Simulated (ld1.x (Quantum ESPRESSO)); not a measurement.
americium (Am): TM pseudisation with PBEsol, fully relativistic reference atom.

Input for ld1.x (Quantum ESPRESSO) 7.5:

```
&input
   title='Am', zed=95., rel=2, dft='PBESOL', iswitch=3,
   config='[Rn] 5f7 6d1 7s1 7p0', rel_dist='average',
   nld=7, rlderiv=4.55, eminld=-2.0, emaxld=5.0, deld=0.02
 /
 &inputp
   pseudotype=2, tm=.true., lloc=2,
   nlcc=.true., rcore=1.00,
   file_pseudopw='Am.UPF', file_wfcaegen='ae.wfc', file_wfcncgen='nc.wfc', file_beta='beta', file_chi='chi'
 /
4
7S  1  0   1.00   0.00  2.70  2.70  0.0
7P  2  1   0.00   0.00  4.20  4.20  0.0
5F  4  3   7.00   0.00  1.10  1.10  0.0
6D  3  2   1.00   0.00  4.20  4.20  0.0
 &test
   configts(1)='5f7 6d1 7s1 7p0'
 /
```

Command:

```bash
ld1.x < Am.in > Am.out
```

Output (shortened: banner, matrices, multipoles, cross overlaps and the repeated all-electron block are left out):

```
Program LD1 v.7.5
 classical turning point too close to mesh           7           0          -1
 classical turning point too close to mesh           7           1           1
 classical turning point too close to mesh           7           1          -2
 classical turning point too close to mesh           5           3           3
 classical turning point too close to mesh           5           3          -4
 classical turning point too close to mesh           6           2           2
 classical turning point too close to mesh           6           2          -3
 classical turning point too close to mesh           7           1          -2
 classical turning point too close to mesh           7           1           1
 state nlj           5           3   2.5000000000000000       not converged
 state nlj           5           3   3.5000000000000000       not converged
 state nlj           6           2   1.5000000000000000       not converged
 state nlj           6           2   2.5000000000000000       not converged
 state nlj           7           1  0.50000000000000000       not converged
 state nlj           7           1   1.5000000000000000       not converged
 state nlj           5           3   2.5000000000000000       not converged
 state nlj           5           3   3.5000000000000000       not converged
 state nlj           6           2   1.5000000000000000       not converged
 state nlj           6           2   2.5000000000000000       not converged
 state nlj           7           1  0.50000000000000000       not converged
 state nlj           7           1   1.5000000000000000       not converged
     --------------------------- All-electron run ----------------------------

     Am
     dirac relativistic calculation

     atomic number is 95.00
     dft =PBESOL   lsd =0 sic =0 latt =0  beta=0.20 tr2=1.0E-14
     Exchange-correlation= PBESOL
                           (   1   4  10   8   0   0   0)
     mesh =1293 r(mesh) =  99.09937 a.u. xmin = -7.00 dx = 0.01250
     1 Ry =  13.60569312 eV, c = 137.03599908

     n l j   nl                  e(Ry)          e(Ha)          e(eV)
     Spin orbit split results
     1 0 0.5 1S 1( 2.00)     -9209.1403     -4604.5701   -125296.7364
     2 0 0.5 2S 1( 2.00)     -1740.9287      -870.4644    -23686.5418
     2 1 0.5 2P 1( 2.00)     -1679.9139      -839.9569    -22856.3925
     2 1 1.5 2P 1( 4.00)     -1349.4101      -674.7050    -18359.6590
     3 0 0.5 3S 1( 2.00)      -443.8463      -221.9231     -6038.8362
     3 1 0.5 3P 1( 2.00)      -416.2157      -208.1078     -5662.9028
     3 1 1.5 3P 1( 4.00)      -339.4137      -169.7068     -4617.9583
     4 0 0.5 4S 1( 2.00)      -115.0773       -57.5387     -1565.7065
     4 1 0.5 4P 1( 2.00)      -102.5356       -51.2678     -1395.0681
     4 1 1.5 4P 1( 4.00)       -82.1800       -41.0900     -1118.1163
     3 2 1.5 3D 1( 4.00)      -296.4205      -148.2102     -4033.0061
     3 2 2.5 3D 1( 6.00)      -281.1365      -140.5682     -3825.0569
     5 0 0.5 5S 1( 2.00)       -25.8038       -12.9019      -351.0780
     5 1 0.5 5P 1( 2.00)       -20.8195       -10.4098      -283.2642
     5 1 1.5 5P 1( 4.00)       -15.8024        -7.9012      -215.0026
     4 2 1.5 4D 1( 4.00)       -62.4449       -31.2225      -849.6067
     4 2 2.5 4D 1( 6.00)       -58.7452       -29.3726      -799.2689
     6 0 0.5 6S 1( 2.00)        -3.6875        -1.8437       -50.1708
     5 2 1.5 5D 1( 4.00)        -8.5466        -4.2733      -116.2828
     5 2 2.5 5D 1( 6.00)        -7.8006        -3.9003      -106.1324
     4 3 2.5 4F 1( 6.00)       -32.7599       -16.3799      -445.7208
     4 3 3.5 4F 1( 8.00)       -31.7690       -15.8845      -432.2399
     6 1 0.5 6P 1( 2.00)        -2.2482        -1.1241       -30.5877
     6 1 1.5 6P 1( 4.00)        -1.4702        -0.7351       -20.0032
     5 3 2.5 5F 1( 3.00)        -0.1989        -0.0994        -2.7061
     5 3 3.5 5F 1( 4.00)        -0.1145        -0.0572        -1.5575
     6 2 1.5 6D 1( 0.40)        -0.0947        -0.0473        -1.2884
     6 2 2.5 6D 1( 0.60)        -0.0669        -0.0335        -0.9103
     7 0 0.5 7S 1( 1.00)        -0.2784        -0.1392        -3.7885
     7 1 0.5 7P 1( 0.00)        -0.0961        -0.0480        -1.3072
     7 1 1.5 7P 1( 0.00)        -0.0606        -0.0303        -0.8242
     Averaged results
     1 0     1S 1( 2.00)     -9209.1403     -4604.5701   -125296.7364
     2 0     2S 1( 2.00)     -1740.9287      -870.4644    -23686.5418
     2 1     2P 1( 6.00)     -1459.5780      -729.7890    -19858.5702
     3 0     3S 1( 2.00)      -443.8463      -221.9231     -6038.8362
     3 1     3P 1( 6.00)      -365.0143      -182.5072     -4966.2732
     4 0     4S 1( 2.00)      -115.0773       -57.5387     -1565.7065
     4 1     4P 1( 6.00)       -88.9652       -44.4826     -1210.4335
     3 2     3D 1(10.00)      -287.2501      -143.6250     -3908.2366
     5 0     5S 1( 2.00)       -25.8038       -12.9019      -351.0780
     5 1     5P 1( 6.00)       -17.4748        -8.7374      -237.7565
     4 2     4D 1(10.00)       -60.2251       -30.1125      -819.4040
     6 0     6S 1( 2.00)        -3.6875        -1.8437       -50.1708
     5 2     5D 1(10.00)        -8.0990        -4.0495      -110.1925
     4 3     4F 1(14.00)       -32.1937       -16.0968      -438.0174
     6 1     6P 1( 6.00)        -1.7295        -0.8648       -23.5314
     5 3     5F 1( 7.00)        -0.1507        -0.0753        -2.0497
     6 2     6D 1( 1.00)        -0.0780        -0.0390        -1.0616
     7 0     7S 1( 1.00)        -0.2784        -0.1392        -3.7885
     7 1     7P 1( 0.00)        -0.0724        -0.0362        -0.9852

     final scf error:  4.1E-15 reached in  36 iterations

     Etot =  -61026.944260 Ry,  -30513.472130 Ha, -830313.875834 eV

     Ekin =   76331.042885 Ry,   38165.521442 Ha, 1038536.745246 eV
     Encl = -159019.473024 Ry,  -79509.736512 Ha,-2163570.150539 eV
     Eh   =   22663.823607 Ry,   11331.911803 Ha,  308357.028987 eV
     Exc  =   -1002.337728 Ry,    -501.168864 Ha,  -13637.499527 eV

     normalization and overlap integrals

     s(1S/1S) =  1.000000  <r> =   0.0130  <r2> =    0.0002  r(max) =   0.0076
     s(2S/2S) =  1.000000  <r> =   0.0537  <r2> =    0.0035  r(max) =   0.0460
     s(2P/2P) =  1.000000  <r> =   0.0433  <r2> =    0.0024  r(max) =   0.0332
     s(2P/2P) =  1.000000  <r> =   0.0540  <r2> =    0.0036  r(max) =   0.0422
     s(3S/3S) =  1.000000  <r> =   0.1401  <r2> =    0.0226  r(max) =   0.1298
     s(3P/3P) =  1.000000  <r> =   0.1314  <r2> =    0.0203  r(max) =   0.1205
     s(3P/3P) =  1.000000  <r> =   0.1505  <r2> =    0.0264  r(max) =   0.1382
     s(4S/4S) =  1.000000  <r> =   0.3037  <r2> =    0.1043  r(max) =   0.2890
     s(4P/4P) =  1.000000  <r> =   0.3015  <r2> =    0.1036  r(max) =   0.2854
     s(4P/4P) =  1.000000  <r> =   0.3389  <r2> =    0.1305  r(max) =   0.3194
     s(3D/3D) =  1.000000  <r> =   0.1295  <r2> =    0.0197  r(max) =   0.1076
     s(3D/3D) =  1.000000  <r> =   0.1351  <r2> =    0.0213  r(max) =   0.1118
     s(5S/5S) =  1.000000  <r> =   0.6263  <r2> =    0.4388  r(max) =   0.5967
     s(5P/5P) =  1.000000  <r> =   0.6492  <r2> =    0.4735  r(max) =   0.6118
     s(5P/5P) =  1.000000  <r> =   0.7291  <r2> =    0.5969  r(max) =   0.6846
     s(4D/4D) =  1.000000  <r> =   0.3342  <r2> =    0.1287  r(max) =   0.3076
     s(4D/4D) =  1.000000  <r> =   0.3452  <r2> =    0.1371  r(max) =   0.3194
     s(6S/6S) =  1.000000  <r> =   1.3885  <r2> =    2.1569  r(max) =   1.2632
     s(5D/5D) =  1.000000  <r> =   0.8090  <r2> =    0.7436  r(max) =   0.7380
     s(5D/5D) =  1.000000  <r> =   0.8371  <r2> =    0.7962  r(max) =   0.7566
     s(4F/4F) =  1.000000  <r> =   0.3314  <r2> =    0.1282  r(max) =   0.2681
     s(4F/4F) =  1.000000  <r> =   0.3367  <r2> =    0.1322  r(max) =   0.2715
     s(6P/6P) =  1.000000  <r> =   1.5592  <r2> =    2.7413  r(max) =   1.3787
     s(6P/6P) =  1.000000  <r> =   1.8299  <r2> =    3.7906  r(max) =   1.5819
     s(5F/5F) =  1.000000  <r> =   1.3467  <r2> =    2.3443  r(max) =   0.9475
     s(5F/5F) =  1.000000  <r> =   1.4200  <r2> =    2.6822  r(max) =   0.9715
     s(6D/6D) =  1.000000  <r> =   3.6379  <r2> =   16.7173  r(max) =   2.3896
     s(6D/6D) =  1.000000  <r> =   4.0928  <r2> =   21.4368  r(max) =   2.5757
     s(7S/7S) =  1.000000  <r> =   4.1200  <r2> =   19.3302  r(max) =   3.4336
     s(7P/7P) =  1.000000  <r> =   5.7465  <r2> =   38.3940  r(max) =   4.6349
     s(7P/7P) =  1.000000  <r> =   6.9663  <r2> =   56.5656  r(max) =   5.5214

     ------------------------ End of All-electron run ------------------------

     --------------------- Generating NC pseudopotential ---------------------

      Generating local pot.: lloc=2, j= 1.50, matching radius rcloc =   4.2000

      Generating local pot.: lloc=2, j= 2.50, matching radius rcloc =   4.2000

      Computing core charge for nlcc:

       r > 1.01 : true rho core
       r < 1.01 : rho core = a sin(br)/r    a=  28.17  b=   2.48

      Integrated core pseudo-charge :  22.15

     Fully relativistic calculation: |psi|^2

     Wfc 7S LC norm =  0.99996700 SC norm =  0.00003225 missing  0.00000076

     Wfc 7P LC norm =  0.99998463 SC norm =  0.00001531 missing  0.00000006

     Wfc 7P LC norm =  0.99998958 SC norm =  0.00000905 missing  0.00000137

     Wfc 5F LC norm =  0.99963531 SC norm =  0.00036469 missing  0.00000000

     Wfc 5F LC norm =  0.99965872 SC norm =  0.00034122 missing  0.00000007

      Wfc   7S  rcut= 2.708  Using Troullier-Martins method

      Wfc   7P  rcut= 4.247  Using Troullier-Martins method

      Wfc   7P  rcut= 4.247  Using Troullier-Martins method

      Wfc   5F  rcut= 1.101  Using Troullier-Martins method

      Wfc   5F  rcut= 1.101  Using Troullier-Martins method

     ------------------- End of pseudopotential generation -------------------

 classical turning point too close to mesh           7           0          -1
 classical turning point too close to mesh           7           1           1
 classical turning point too close to mesh           7           1          -2
 classical turning point too close to mesh           5           3           3
 classical turning point too close to mesh           5           3          -4
 classical turning point too close to mesh           6           2           2
 classical turning point too close to mesh           6           2          -3
 classical turning point too close to mesh           7           1          -2
 classical turning point too close to mesh           7           1           1
 state nlj           5           3   2.5000000000000000       not converged
 state nlj           5           3   3.5000000000000000       not converged
 state nlj           6           2   1.5000000000000000       not converged
 state nlj           6           2   2.5000000000000000       not converged
 state nlj           7           1  0.50000000000000000       not converged
 state nlj           7           1   1.5000000000000000       not converged
 state nlj           5           3   2.5000000000000000       not converged
 state nlj           5           3   3.5000000000000000       not converged
 state nlj           6           2   1.5000000000000000       not converged
 state nlj           6           2   2.5000000000000000       not converged
 state nlj           7           1  0.50000000000000000       not converged
 state nlj           7           1   1.5000000000000000       not converged
     Computing logarithmic derivative in   4.54893
     Computing logarithmic derivative in   4.54893
     Computing the partial wave expansion
     R is outside the sphere for l=    0 j= 0.50
     R is outside the sphere for l=    1 j= 0.50
     R is outside the sphere for l=    1 j= 1.50
       no projector for channel:   2
       no projector for channel:   2
     R is outside the sphere for l=    3 j= 2.50
     R is outside the sphere for l=    3 j= 3.50

     ---------------------- Testing the pseudopotential ----------------------

     Am
     dirac relativistic calculation

     atomic number is 95.00   valence charge is  9.00
     dft =PBESOL   lsd =0 sic =0 latt =0  beta=0.20 tr2=1.0E-14
     mesh =1293 r(mesh) =  99.09937 xmin = -7.00 dx = 0.01250

     n l  j  nl             e AE (Ry)       e PS (Ry)    De AE-PS (Ry)
     4 3 2.5 5F   1( 3.00)       -0.19889       -0.19850       -0.00039
     4 3 3.5 5F   1( 4.00)       -0.11447       -0.11447       -0.00001
     3 2 1.5 6D   1( 0.40)       -0.09470       -0.07705       -0.01765  !
     3 2 2.5 6D   1( 0.60)       -0.06691       -0.07705        0.01014  !
     1 0 0.5 7S   1( 1.00)       -0.27845       -0.27845       -0.00000
     2 1 0.5 7P   1( 0.00)       -0.09608       -0.09608       -0.00000
     2 1 1.5 7P   1( 0.00)       -0.06058       -0.06058       -0.00000

     eps = 8.7E-15  iter = 13

     Etot =  -61026.944260 Ry,  -30513.472130 Ha, -830313.875834 eV
     Etotps =   -81.314930 Ry,     -40.657465 Ha,   -1106.345989 eV

     Ekin =      93.899593 Ry,      46.949797 Ha,    1277.569050 eV
     Encl =     -92.915387 Ry,     -46.457694 Ha,   -1264.178244 eV
     Ehrt =      41.853914 Ry,      20.926957 Ha,     569.451514 eV
     Ecxc =     -53.536370 Ry,     -26.768185 Ha,    -728.399421 eV
     (Ecc =     -38.812422 Ry,     -19.406211 Ha,    -528.069906 eV)
     Epseu=     -70.616681 Ry,     -35.308340 Ha,    -960.788888 eV

     ---------------------- End of pseudopotential test ----------------------
```

Note: ghost state, extra bound levels that the all-electron valence spectrum of the same l lacks: s at -4.3 eV. A true bound ghost makes a file unfit for plane-wave use.

Generation and configuration tests took about 3 s on one core of a shared server CPU.
